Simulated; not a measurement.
Two structures of C$_{2}$H$_{7}$FGe, closed shell, reached by relaxing down either side of one saddle point (PBE0-D4/def2-TZVP). Energies are electronic, without zero-point energy. Basis: def2-TZVPP and def2-QZVPP; cores frozen in the correlated methods. Filled d shells of the heavier atoms are correlated. The def2 sets are not built for correlating such inner shells, so the correlated values are less sure here. Extrapolation: Hartree–Fock as exp(−7.88 √X), correlation as X^−2.97. First:

```tsv
atom	x (Å)	y (Å)	z (Å)
Ge1	-0.9813	-0.3640	1.4792
F2	-0.4603	-2.0208	1.1396
H3	-0.3718	-0.9160	-1.4174
C4	0.8504	0.3936	1.5497
C5	-0.6009	0.0861	-1.7816
H6	1.2953	0.0893	2.5051
H7	0.8525	1.4846	1.5022
H8	1.4711	-0.0194	0.7514
H9	-1.3930	0.5392	-1.1786
H10	0.2921	0.7087	-1.7389
H11	-0.9541	0.0189	-2.8104
```

Second:

```
11
angstrom
Ge -1.0960 -0.0365 0.7457
F -0.1495 -2.2413 -0.0395
H 0.0025 -1.8964 -0.8866
C 0.7162 0.4622 1.4218
C -0.7064 0.3828 -1.1895
H 0.8481 0.2115 2.4750
H 0.8113 1.5508 1.3184
H 1.5200 0.0076 0.8373
H -0.8716 1.4622 -1.2997
H 0.3281 0.2020 -1.5059
H -1.4027 -0.1049 -1.8771
```

**Question.** Which bonds change from the first to the second?

**Answer.** CH₃FGe ([CH3][Ge][F]) + CH₄ → C₂H₆Ge ([CH3][Ge][CH3]) + HF; bonds formed: Ge1–C5, F2–H3; bonds broken: Ge1–F2, H3–C5.

**Question.** Give the saddle point's structure and its height above each. (To be estimated.)

**Answer.** By the calculation: 41.44 kcal/mol above the first and 11.81 kcal/mol above the second (CCSD(T) at an estimated basis limit (MP2 extrapolated from triple and quadruple zeta, plus CCSD(T) − MP2 in triple zeta)).
```xyz
11
angstrom
Ge -1.0456 -0.2362 0.7972
F -0.1584 -1.9880 0.0421
H -0.2643 -1.1370 -0.6916
C 0.7171 0.4480 1.4233
C -0.6157 0.1060 -1.3219
H 0.9258 0.0393 2.4156
H 0.6579 1.5372 1.5250
H 1.5433 0.1987 0.7559
H -0.6166 1.1794 -1.0968
H 0.3213 -0.0395 -1.8791
H -1.4647 -0.1080 -1.9697
```

The search had been set up for a 1,1-elimination (forming F2–H3, breaking Ge1–F2, Ge1–H3); from that guess it ended on this step instead.

T1 diagnostic: at most 0.013.

Labels in which every atom is bracketed show which atoms are joined, not bond orders.

For scale, one of the runs: CCSD(T)/def2-TZVPP, 239 basis functions, launched by `dft run in.yaml --threads 8 --pin off --events-out ev --progress --plain --max-ram 19148MiB`. The run took 86 s on 8 CPU threads of an Arm Neoverse V1 (shared host), with 4.8 GiB of host memory at its peak.
